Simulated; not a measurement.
Ag IV, 44 electrons, occupied as [Kr] 4d8 (the NIST ground configuration).

Method: Dirac Kohn-Sham, BLYP, spin-unpolarised, spherical densities, point nucleus; open shells are shared between the two j in proportion to 2j + 1; speed of light set to 685.18 atomic units (5 times the physical value, a model run); computed with a radial shooting solver on a logarithmic mesh with Libxc functionals.

Energy parts (hartree):
total: -5202.14349
kinetic: 5209.14830
electron-nucleus: -12334.30669
Hartree: 2068.23348
exchange-correlation: -145.21858

Orbitals (lengths in bohr, moments of r in powers of bohr; <r^-3> diverges for s and p1/2; r(90%) holds 90 % of the orbital's charge):
orbital  occ.  eigenvalue (hartree)  <r^-3>  <1/r>      <r>  r(90%)
1s1/2       2             -904.0984       -  46.59  0.03234  0.0575
2s1/2       2             -131.7225       -  10.60   0.1403   0.216
2p1/2       2             -122.6830       -  10.60   0.1198   0.194
2p3/2       4             -122.4424    3329  10.58   0.1200   0.195
3s1/2       2             -25.21438       -  3.769   0.3808   0.560
3p1/2       2             -21.57333       -  3.687   0.3727   0.560
3p3/2       4             -21.53117   586.2  3.681   0.3731   0.561
3d3/2       4             -14.80866   91.39  3.528   0.3455   0.546
3d5/2       6             -14.79946   91.17  3.527   0.3456   0.546
4s1/2       2              -4.64552       -  1.468   0.9332    1.35
4p1/2       2              -3.48958       -  1.357   0.9972    1.47
4p3/2       4              -3.48245   99.39  1.355   0.9983    1.47
4d3/2     3.2              -1.62183   10.11  1.069    1.243    1.93
4d5/2     4.8              -1.62083   10.08  1.069    1.243    1.93

The highest occupied level is 4d5/2 at -44.105 eV. The density falls to 0.001 e/bohr^3 at r = 3.08 bohr.

Time and hardware: the calculation behind this took 0.11 s of wall time on one thread (processor not recorded).
